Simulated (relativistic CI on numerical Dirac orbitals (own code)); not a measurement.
**Sensitivity of the levels of No76+ to α and to the nuclear radius**

Calculated at this level of theory: Dirac-Coulomb-Breit CI, orbitals from a KLI potential per configuration, derivatives by finite differences, unscaled Slater integrals, QED left out (own radial code, finite nucleus).

Configuration list (outside the closed core [Ne]): 3s2.3p6.3d8, 3s2.3p5.3d9, 3s2.3p4.3d10, 3s.3p6.3d9, 3p6.3d10, 3s.3p5.3d10, 3s2.3p6.3d7.4s, 3s2.3p6.3d7.4p. Levels of other configurations are missing.

With x = (α/α₀)² − 1 an excitation energy changes as ω = ω₀ + qx; K = 2q/ω₀ is the relative enhancement. Terms are leading LS components, so labels can repeat. The field-shift factor is F = δν/δ⟨r²⟩ for the transition from the lowest level.

Lowest level 3s2.3p6.3d8 3F_4.

| Level | ω₀ (cm⁻¹) | q (cm⁻¹) | F (GHz/fm²) |
| --- | --- | --- | --- |
| 3s2.3p6.3d8 1D_2 | 116076 | 16950 | 1.78 |
| 3s2.3p6.3d8 1S_0 | 380449 | 49200 | 13.2 |
| 3s2.3p6.3d8 3F_3 | 2475260 | 2.609e+06 | 353 |
| 3s2.3p6.3d8 3P_2 | 2596000 | 2.617e+06 | 354 |
| 3s2.3p6.3d8 1G_4 | 2642542 | 2.59e+06 | 357 |
| 3s2.3p6.3d8 3P_1 | 2670621 | 2.64e+06 | 359 |
| 3s2.3p6.3d8 3F_2 | 5038325 | 5.222e+06 | 706 |
| 3s2.3p6.3d8 3P_0 | 5344956 | 5.254e+06 | 716 |
| 3s2.3p5.3d9 3F°_4 | 7047506 | 3.034e+06 | 685 |
| 3s2.3p5.3d9 1D°_2 | 7176556 | 3.056e+06 | 685 |
| 3s2.3p5.3d9 3D°_3 | 7374840 | 3.07e+06 | 697 |
| 3s2.3p5.3d9 1P°_1 | 7512587 | 3.091e+06 | 659 |
| 3s2.3p5.3d9 3D°_2 | 9709170 | 5.654e+06 | 1040 |
| 3s2.3p5.3d9 3P°_0 | 9815003 | 5.681e+06 | 1040 |
| 3s2.3p5.3d9 3F°_3 | 9818643 | 5.65e+06 | 1030 |
| 3s2.3p5.3d9 3P°_1 | 9823029 | 5.663e+06 | 1040 |
| 3s2.3p4.3d10 3P_2 | 14497875 | 6.11e+06 | 1310 |
| 3s2.3p4.3d10 1S_0 | 14758628 | 6.128e+06 | 1340 |
| 3s2.3p5.3d9 3P°_2 | 20397998 | 2.359e+07 | -18200 |
| 3s2.3p5.3d9 3F°_3 | 20466702 | 2.358e+07 | -18100 |
| 3s2.3p5.3d9 3F°_2 | 22667888 | 2.613e+07 | -17800 |
| 3s2.3p5.3d9 3D°_1 | 23101617 | 2.627e+07 | -17900 |
| 3s.3p6.3d9 3D_3 | 23715371 | 2.464e+07 | -120000 |

At this charge energies of transitions that change n are usually good to better than 1 %, and those within a shell (Δn = 0) to a few per cent.

Question: Which transition from the lowest level has the largest |K|?

Answer: 3s2.3p5.3d9 3P°_2 at 20397998 cm⁻¹, K = 2.31.
